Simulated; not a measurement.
Values are calculated unless marked as measured or tabulated.
Coulomb parameter of the 5f shell of the protactinium ion Pa+ in the model configuration [Rn] 5f1 6d1 7s2, as a second difference U = [E(n + 0.5) + E(n - 0.5) - 2 E(n)] / (0.5)^2 with all orbitals relaxed. "Bare": the charge of the atom changes with n. "Screened": the 6d shell takes up the change at fixed total charge, which measures U(5f,5f) + U(6d,6d) - 2 U(5f,6d). Level of theory: scalar-relativistic Kohn-Sham, PBE, spin-unpolarised, spherical densities, point nucleus (a radial shooting solver on a logarithmic mesh with Libxc functionals).

| case | configuration | E - E(n) (eV) |
|---|---|---|
| start | [Rn] 5f1 6d1 7s2 | 0.000 |
| bare +0.5 | [Rn] 5f1.5 6d1 7s2 | -4.948 |
| bare -0.5 | [Rn] 5f0.5 6d1 7s2 | 7.818 |
| screened +0.5 | [Rn] 5f1.5 6d0.5 7s2 | -1.225 |
| screened -0.5 | [Rn] 5f0.5 6d1.5 7s2 | 1.776 |

U(bare) = 11.480 eV, U(screened by 6d) = 2.202 eV, against the Slater integral F0(5f,5f) = 17.081 eV with frozen orbitals.

Timing: 5 timed runs behind this took 0.27 to 0.28 s of wall time each (median 0.28 s), on one thread of Arm Neoverse N1. The hosts were shared, so the times are rough.
